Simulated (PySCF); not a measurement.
O2, charge +1, doublet, geometry from GFN2-xTB (a state made from the parent by changing its charge; the spin is typed, not shown lowest); LC-WPBE/def2-SVP, TDA run with PySCF.

A correct input:

PySCF was given this input:
```python
from pyscf import gto, scf, dft, tdscf

mol = gto.Mole()
mol.atom = '''
    O    -0.000000   -0.000000   -0.549573
    O     0.000000    0.000000    0.549573
'''
mol.basis = 'def2-svp'
mol.charge = 1
mol.spin = 1
mol.verbose = 4
mol.build()

mf = dft.UKS(mol)
mf.xc = 'lc_wpbe'
mf.kernel()
td = mf.TDA()
td.nstates = 5
td.kernel()
td.analyze()
```

It converges to -149.66302 Eh.

Edit:
```diff
 td.nstates = 5
+td.analyze()
 td.kernel()
-td.analyze()
```

Task: Predict the outcome of the edited job.

Result: td.analyze() was called ahead of td.kernel(). The run stops with an error: `TypeError: unsupported operand type(s) for *: 'NoneType' and 'float'`.

Edit:
```diff
 td.nstates = 5
+td.max_cycle = 1
 td.kernel()
```

Task: What happens when this is run?

Result: td.max_cycle is too small. The run doesn't converge: `TD-SCF states [0, 1, 2, 3, 4] not converged.`.

Edit:
```diff
 td = mf.TDA()
-td.nstates = 5
+td.nstate = 5
 td.kernel()
```

Task: What does the program do after this edit?

Result: td.nstate is no attribute, so the default of three states ran. The run ends without an error and gives excitation energies of 0.09, 7.08, 7.26 eV, where the correct input gives 0.09, 6.73, 7.08, 7.26, 8.66 eV. The three are not the lowest three: the iterative solver missed the root at 6.73 eV. In both runs the 0.09 eV root is the other component of the degenerate ²Π ground state and would be zero in an exact treatment; the UKS reference breaks the symmetry by occupying one of the two π* orbitals.
